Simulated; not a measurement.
Neutral beryllium, configuration [He] 2p2 (not the ground configuration). All-electron calculation, Dirac Kohn-Sham, RPBE, spin-unpolarised, spherical densities, finite nucleus; open shells are shared between the two j in proportion to 2j + 1; Fermi nuclear charge, rms radius 2.519 fm. Program: a radial shooting solver on a logarithmic mesh with Libxc functionals.

X-ray form factor f0, the Fourier transform of the density (f0(0) = 4):

sin(theta)/lambda (1/angstrom),f0 (electrons)
0.05,3.618
0.1,2.903
0.15,2.354
0.2,2.034
0.25,1.851
0.3,1.729
0.4,1.535
0.5,1.347
0.6,1.165
0.8,0.843
1,0.598
1.25,0.388
1.5,0.255
2,0.117

Cost: the calculation behind this needed 0.08 s on one thread (processor not recorded).
